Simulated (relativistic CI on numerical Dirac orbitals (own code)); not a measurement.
A reference radial Dirac CI calculation of Bh⁺ gave the lowest total energy -41655.47623 Ha in 62 SCF steps, from this input:

```
atom Bh  Z=107  charge=1  electrons=106
nucleus A=270  rms_radius_fm=5.9733
hamiltonian dirac-coulomb  breit=on  qed=on  c_scale=1
orbitals kli  potential=per-configuration
slater_scale 1
correlation none
mixing on
grid step=0.0125 r_max=161.8
scf mixing=0.4 start=green max_iterations=150 tolerance=2e-08 node_fill=0.05
configurations
  [Rn] 5f14 6d4 7s2
  [Rn] 5f14 6d5 7s
  [Rn] 5f14 6d6
  [Rn] 5f14 6d3 7s2 7p
  [Rn] 5f14 6d2 7s2 7p2
end
```

One setting was then changed, and the output read:

```
SCF 1: [Rn] 5f14 6d4 7s2
 iter      energy (Ha)   residual   last orbital (Ha)
    1    -41722.673986   2.86e+00     -1.11228
    2    -41764.580557   1.25e+00     -0.67722
    3    -41768.598121   5.46e-01     -0.67045
    4    -41769.524429   1.62e-01     -0.70891
    5    -41769.580182   2.50e-02     -0.71318
    6    -41769.586539   2.87e-03     -0.71563
    7    -41769.587136   5.54e-04     -0.71682
    8    -41769.587300   6.05e-04     -0.71701
    9    -41769.587232   6.41e-05     -0.71695
   10    -41769.587221   2.26e-06     -0.71696
   11    -41769.587221   4.46e-07     -0.71696
   12    -41769.587221   1.14e-08     -0.71696
SCF 2: [Rn] 5f14 6d5 7s
 iter      energy (Ha)   residual   last orbital (Ha)
    1    -41721.660110   2.87e+00     -1.11228
    2    -41764.544904   1.25e+00     -0.66438
    3    -41768.540966   5.45e-01     -0.64279
    4    -41769.510217   8.80e-02     -0.68033
    5    -41769.520418   2.64e-02     -0.67318
    6    -41769.527029   2.97e-03     -0.67486
    7    -41769.527946   6.05e-04     -0.67613
    8    -41769.528069   5.95e-04     -0.67618
    9    -41769.528009   5.29e-05     -0.67607
   10    -41769.528004   4.83e-06     -0.67607
   11    -41769.528002   1.00e-06     -0.67607
   12    -41769.528003   3.73e-08     -0.67607
   13    -41769.528003   6.65e-09     -0.67607
SCF 3: [Rn] 5f14 6d6
 iter      energy (Ha)   residual   last orbital (Ha)
    1    -41720.563838   2.88e+00     -1.49096
    2    -41764.453657   1.25e+00     -0.60179
    3    -41768.455216   5.39e-01     -0.50529
      ... 22 steps not shown
SCF 5: [Rn] 5f14 6d2 7s2 7p2
 iter      energy (Ha)   residual   last orbital (Ha)
    1    -41724.683062   2.84e+00     -0.53210
    2    -41764.032033   1.26e+00     -0.38863
    3    -41768.217308   5.21e-01     -0.38634
    4    -41769.102624   8.52e-02     -0.41112
    5    -41769.105424   2.48e-02     -0.40633
    6    -41769.106969   1.81e-02     -0.40532
    7    -41769.112835   6.03e-03     -0.40723
    8    -41769.111745   2.16e-04     -0.40665
    9    -41769.111751   2.50e-04     -0.40667
   10    -41769.111700   4.91e-07     -0.40665
   11    -41769.111699   2.16e-06     -0.40665
   12    -41769.111700   1.03e-08     -0.40665
orbital energies (Ha): 5f5/2 -1.9159  5f7/2 -1.7682  6s -4.0684  6p1/2 -2.9212  6p3/2 -1.9007  6d3/2 -0.6830  6d5/2 -0.6159  7s -0.7170
configuration averages (Ha): Dirac-Coulomb, Breit, QED
  6d4 7s2                     -41769.587221    0.000000   47.849305
  6d5 7s                      -41769.528002    0.000000   47.847532
  6d6                         -41769.429980    0.000000   47.845862
  6d3 7s2 7p                  -41769.383874    0.000000   47.849947
  6d2 7s2 7p2                 -41769.111700    0.000000   47.850683
levels: no., configuration, term, J, E (cm-1), weight
   1 6d4 7s2                5D   0                0.0  0.43
   2 6d5 7s                 7S   3             3398.7  0.88
   3 6d4 7s2                5D   1             5845.2  0.68
   4 6d4 7s2                5D   2             9452.9  0.69
   5 6d4 7s2                5D   3            11904.7  0.59
   6 6d4 7s2                5D   4            13765.9  0.43
   7 6d4 7s2                5D   0            16201.5  0.35
   8 6d5 7s                 3D   3            19136.2  0.17
   9 6d4 7s2                3D   2            19521.7  0.28
  10 6d4 7s2                3H   4            20728.1  0.29
  11 6d4 7s2                3D   1            22933.7  0.34
  12 6d4 7s2                3G   3            24022.2  0.45
  13 6d4 7s2                3F   2            24904.8  0.48
  14 6d4 7s2                3G   5            26794.9  0.35
lowest total energy -41721.927977 Ha
end: converged
```

(1) Which setting was changed?
A. start potential
B. Slater scale
C. node fill of the KLI weights
D. Breit term

## Answers

(1) D. The Breit term off.
